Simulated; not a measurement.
Fm77+, 23 electrons, occupied as [Ar] 3d5.

Method: scalar-relativistic Kohn-Sham, SCAN, spin-polarised, spherical densities, finite nucleus; open shells are filled with parallel spins first (spin-orbit coupling, left out, can overturn this in heavy ions); meta-GGA in the generalised Kohn-Sham scheme; Fermi nuclear charge, rms radius 5.89 fm (estimated from 0.836 A^(1/3) + 0.57 fm); computed with a radial shooting solver on a logarithmic mesh with Libxc functionals.

Energy parts (hartree):
total: -27907.5955
kinetic: 35392.1515
electron-nucleus: -66033.8639
Hartree: 3047.7215
exchange-correlation: -313.6046

Orbitals (lengths in bohr, moments of r in powers of bohr; r(max) is where P^2 peaks; r(90%) holds 90 % of the orbital's charge):
| orbital | occ. | eigenvalue (hartree) | r(90%) | r(max) | <r^2> | <r^4> |
|---|---|---|---|---|---|---|
| 1s up | 1 | -5475.757 | 0.0224 | 0.006917 | 0.0002049 | 1.239e-07 |
| 1s down | 1 | -5475.708 | 0.0224 | 0.006917 | 0.0002049 | 1.238e-07 |
| 2s up | 1 | -1241.498 | 0.0786 | 0.04214 | 0.002997 | 0.00001587 |
| 2s down | 1 | -1240.052 | 0.0785 | 0.04212 | 0.002992 | 0.00001581 |
| 2p up | 3 | -1042.417 | 0.0783 | 0.03696 | 0.002806 | 0.00001573 |
| 2p down | 3 | -1041.085 | 0.0782 | 0.03693 | 0.002799 | 0.00001564 |
| 3s up | 1 | -470.1204 | 0.184 | 0.1177 | 0.01802 | 0.0004830 |
| 3s down | 1 | -467.9878 | 0.184 | 0.1179 | 0.01810 | 0.0004871 |
| 3p up | 3 | -414.0003 | 0.193 | 0.1215 | 0.01950 | 0.0005820 |
| 3p down | 3 | -411.9853 | 0.194 | 0.1217 | 0.01959 | 0.0005876 |
| 3d up | 5 | -376.2794 | 0.179 | 0.09863 | 0.01585 | 0.0004189 |

The highest occupied level is 3d up at -10239.1 eV. Spin moment in Bohr magnetons: 5. Summed over all electrons, <r^2> = 0.2558 bohr^2, which gives a Langevin (diamagnetic) susceptibility term of -0.203 x 10^-6 cm^3/mol. The density falls to 0.001 e/bohr^3 at r = 0.44 bohr.

Empty levels of this run are not shown, since the potential may be unsettled where no density lies.

Cost: the run behind this took 0.14 s (wall time) on one thread (processor not recorded).
